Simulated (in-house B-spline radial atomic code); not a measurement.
Neutral radium: [Rn] 7s2

Method: Dirac-Hartree-Fock, average of configuration, Fermi nucleus of rms radius 5.7211 fm. Calculated with an all-electron radial atomic-structure program (B-spline basis).

Z_r = [3n² - l(l+1)]/(2<r>); Z_e = n√(-2ε); the last column is Slater's effective charge. Values are occupation-weighted means over j. An effective charge above Z reflects the relativistic contraction of the inner shells.

| shell | electrons | ε (eV) | <r> (bohr) | Z_r | Z_e | Slater |
| --- | --- | --- | --- | --- | --- | --- |
| 1s | 2 | -104650 | 0.01457 | 102.98 | 87.70 | 87.70 |
| 2s | 2 | -19392 | 0.06043 | 99.28 | 75.51 | 83.85 |
| 2p | 6 | -16590 | 0.05571 | 89.75 | 69.84 | 83.85 |
| 3s | 2 | -4889.4 | 0.157 | 85.98 | 56.87 | 76.75 |
| 3p | 6 | -4078.1 | 0.1596 | 78.31 | 51.94 | 76.75 |
| 3d | 10 | -3213.7 | 0.1464 | 71.72 | 46.11 | 66.85 |
| 4s | 2 | -1243.1 | 0.3435 | 69.88 | 38.23 | 60.25 |
| 4p | 6 | -969.75 | 0.3658 | 62.88 | 33.77 | 60.25 |
| 4d | 10 | -643.93 | 0.3832 | 54.80 | 27.52 | 48.85 |
| 4f | 14 | -304.2 | 0.3873 | 46.47 | 18.91 | 37.45 |
| 5s | 2 | -272.16 | 0.7373 | 50.86 | 22.36 | 30.35 |
| 5p | 6 | -186.77 | 0.8246 | 44.26 | 18.53 | 30.35 |
| 5d | 10 | -81.328 | 0.9971 | 34.60 | 12.22 | 16.85 |
| 6s | 2 | -44.209 | 1.704 | 31.68 | 10.82 | 10.25 |
| 6p | 6 | -22.271 | 2.089 | 25.37 | 7.68 | 10.25 |
| 7s | 2 | -4.5233 | 5.033 | 14.60 | 4.04 | 2.85 |

The least bound orbital is 7s1/2 at -4.523 eV, and it is also the most diffuse (<r> = 5.033 bohr).

Spin-orbit splittings of the orbital energies (j = l + 1/2 above j = l - 1/2 when positive): 2p 3079 eV, 3p 708.8 eV, 3d 145.8 eV, 4p 182.8 eV, 4d 34.24 eV, 4f 8.419 eV, 5p 40.02 eV, 5d 5.849 eV, 6p 6.35 eV.

For the 1s electron the small component carries 11.5 % of the norm, the zero-frequency Breit interaction raises the level by 437.6 eV, self-energy by 293 eV, and vacuum polarisation lowers it by 68.55 eV.

The density falls to 0.001 bohr⁻³ at 5.572 bohr; Σ<r²> = 116.57 bohr² gives, by the non-relativistic formula and without the paramagnetism of open shells, a Langevin diamagnetic susceptibility of -92.32×10⁻⁶ cm³/mol.

Timing: a run of the calculation behind this needed 3.2 s of wall time on one thread (processor not recorded).
